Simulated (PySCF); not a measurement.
# Substituent effects on chemical shifts

Parent skeleton `[F:1][B:2]([F:3])[c:4]1[cH:5][cH:6][cH:7][s:8]1`; one hydrogen on atom 7 is replaced by X. Hydrogens on one atom are averaged.

Fast rotation and ring inversion assumed for equivalent nuclei, non-relativistic, one conformer, no solvent model. PBE0-D3(BJ)/def2-SVP structure; σ from GIAO-PBE0/pcSseg-1; PySCF 2.14.

Chemical shifts δ = σref − σ; 19F (σref 177.25) against CFCl3; 11B (σref 100.73) vs BF3·OEt2; 13C (σref 184.41) and 1H (σref 31.27) vs TMS; 33S (σref 495.66) vs CS2, all at this level.

Q: Give δ (ppm) for X = SCH3, cBu, allyl, OCHO.

A: 
```
    X                SMILES  F1/F3    B2     C4     C5     C6     C7     S8  H(C5)  H(C6)
 SCH3      CSc1ccc(B(F)F)s1  -91.9  22.0  126.7  149.3  127.1  167.0  247.3   7.81   6.96
  cBu  FB(F)c1ccc(C2CCC2)s1  -89.5  22.4  130.4  147.6  130.4  175.1  246.1   7.70   6.96
allyl    C=CCc1ccc(B(F)F)s1  -89.3  22.4  131.3  148.3  131.8  166.1  254.6   7.78   7.01
 OCHO    O=COc1ccc(B(F)F)s1  -88.7  22.8  124.3  144.2  118.5  166.7  239.8   7.84   7.06
```

Q: Which position responds most, and to which substituents?

A: S8: from 239.8 ppm with OCHO to 254.6 ppm with allyl.

Unscaled 19F shifts against computed CFCl3 carry errors that often reach 10 to 50 ppm.

Timing: 4 timed runs behind this (PBE0/pcSseg-1 NMR shielding; inputs of 14 to 21 atoms) took 59 s to 1.8 min of wall time each, on one thread of Arm Neoverse N1 or Arm Neoverse V2. The hosts were shared with other jobs.
